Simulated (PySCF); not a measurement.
## `CSCP(C)C(F)=C(F)F`: 4 charge schemes on one density

Species: C5H8F3PS.
Z-matrix (Å and degrees, PBE0-D3(BJ)/def2-SVP geometry), rows numbered from 1:
```
C 
S   1  1.8039
C   2  1.8090  1   99.40
P   3  1.8574  2  115.21  1  -177.19
C   4  1.8445  3  101.48  2    53.90
C   4  1.8420  3  100.28  2   -46.16
F   6  1.3397  4  117.11  3   129.46
C   6  1.3337  4  125.00  3   -54.71
F   8  1.3057  6  125.41  4  -178.05
F   8  1.3139  6  122.41  4     3.24
H   1  1.0991  2  106.88  3  -179.66
H   1  1.1006  2  111.24  3   -61.23
H   1  1.1007  2  111.66  3    61.62
H   3  1.1041  2  110.67  1   -57.32
H   3  1.1021  2  110.18  1    61.32
H   5  1.0992  4  113.10  3   -45.31
H   5  1.0999  4  107.73  3    75.76
H   5  1.0988  4  108.65  3  -167.21
```

Density: PBE0/pcSseg-1 (PySCF); schemes: Mulliken, IAO, Hirshfeld and ESP-fitted. The structure is a single PBE0-D3(BJ)/def2-SVP conformer in the gas phase; no vibrational or solvent corrections.

**Question.** Atoms with like bonding are taken together and averaged. At which atom do the 4 schemes differ most?

**Answer.** At P4: from -0.246 (ESP-fitted) to +0.531 e (IAO), 0.777 e apart.

**Question.** Which atoms carry the highest charge in the Mulliken, IAO, Hirshfeld and ESP-fitted schemes?

**Answer.** The schemes don't all agree: Mulliken C8 (+0.583); IAO P4 (+0.531); Hirshfeld P4 (+0.148); ESP-fitted C6 (+0.291).

**Question.** Which atoms carry the lowest charge in the Mulliken, IAO, Hirshfeld and ESP-fitted schemes?

**Answer.** The schemes don't all agree: Mulliken C3 (-0.545); IAO C5 (-0.606); Hirshfeld C5 (-0.167); ESP-fitted C1 (-0.562).

**Question.** Tabulate the Mulliken, IAO, Hirshfeld and ESP-fitted charges.

**Answer.** In e; atoms taken as equivalent share a row and are averaged (×n: the atom named and its like, n in all):

```json
{"atom": "C1", "environment": "S-methyl carbon", "Mulliken": "-0.387", "IAO": "-0.500", "Hirshfeld": "-0.120", "ESP-fitted": "-0.562"}
{"atom": "S2", "environment": "sulfide sulfur", "Mulliken": "-0.036", "IAO": "+0.088", "Hirshfeld": "-0.005", "ESP-fitted": "-0.052"}
{"atom": "C3", "environment": "sp3 carbon bound to sulfur", "Mulliken": "-0.545", "IAO": "-0.539", "Hirshfeld": "-0.129", "ESP-fitted": "-0.322"}
{"atom": "P4", "environment": "phosphine phosphorus", "Mulliken": "+0.381", "IAO": "+0.531", "Hirshfeld": "+0.148", "ESP-fitted": "-0.246"}
{"atom": "C5", "environment": "sp3 carbon bound to phosphorus", "Mulliken": "-0.485", "IAO": "-0.606", "Hirshfeld": "-0.167", "ESP-fitted": "-0.201"}
{"atom": "C6", "environment": "vinylic C–F carbon", "Mulliken": "-0.095", "IAO": "-0.029", "Hirshfeld": "-0.027", "ESP-fitted": "+0.291"}
{"atom": "F7", "environment": "vinyl fluorine", "Mulliken": "-0.263", "IAO": "-0.257", "Hirshfeld": "-0.073", "ESP-fitted": "-0.150"}
{"atom": "C8", "environment": "=CF2 carbon", "Mulliken": "+0.583", "IAO": "+0.514", "Hirshfeld": "+0.137", "ESP-fitted": "+0.049"}
{"atom": "F9", "environment": "vinyl fluorine", "Mulliken": "-0.223", "IAO": "-0.225", "Hirshfeld": "-0.058", "ESP-fitted": "-0.079"}
{"atom": "F10", "environment": "vinyl fluorine", "Mulliken": "-0.237", "IAO": "-0.241", "Hirshfeld": "-0.048", "ESP-fitted": "-0.029"}
{"atom": "H11/H12/H13", "environment": "methyl hydrogen", "Mulliken": "+0.151", "IAO": "+0.155", "Hirshfeld": "+0.047", "ESP-fitted": "+0.193"}
{"atom": "H14/H15", "environment": "methylene hydrogen", "Mulliken": "+0.185", "IAO": "+0.157", "Hirshfeld": "+0.038", "ESP-fitted": "+0.208"}
{"atom": "H16/H17/H18", "environment": "methyl hydrogen", "Mulliken": "+0.162", "IAO": "+0.162", "Hirshfeld": "+0.042", "ESP-fitted": "+0.102"}
```

Mean size of the charges over all atoms: IAO 0.266 e, Mulliken 0.252 e, ESP-fitted 0.182 e, Hirshfeld 0.070 e. Each set sums to the total charge, 0, to within 0.001 e. The Hirshfeld scheme divides the density at each point in proportion to the densities of the neutral, spherically averaged free atoms.

Some averages cover members that differ in this geometry: H16/H17/H18, ESP-fitted +0.036 to +0.137; H14/H15, ESP-fitted +0.165 to +0.250; H11/H12/H13, ESP-fitted +0.166 to +0.229 e.

**Question.** Sum the charges by element, for elements with more than one atom.

**Answer.** 
| element | atoms | Mulliken | IAO | Hirshfeld | ESP-fitted |
| --- | --- | --- | --- | --- | --- |
| C | 5 | -0.930 | -1.159 | -0.306 | -0.744 |
| F | 3 | -0.723 | -0.723 | -0.179 | -0.258 |
| H | 8 | +1.308 | +1.262 | +0.342 | +1.300 |

**Question.** How closely do the schemes follow one another over all atoms?

**Answer.** Correlation coefficient and root-mean-square difference: IAO with Hirshfeld 0.99, 0.237 e; Mulliken with IAO 0.98, 0.065 e; Mulliken with Hirshfeld 0.98, 0.214 e; Mulliken with ESP-fitted 0.58, 0.247 e; IAO with ESP-fitted 0.57, 0.265 e; Hirshfeld with ESP-fitted 0.54, 0.190 e.

These values come from a run that also computed NMR shieldings. Hardware: Arm Neoverse N1, one thread, no GPU, on a shared host. Cost: 81 s of wall time, 1.1 GiB resident at most.
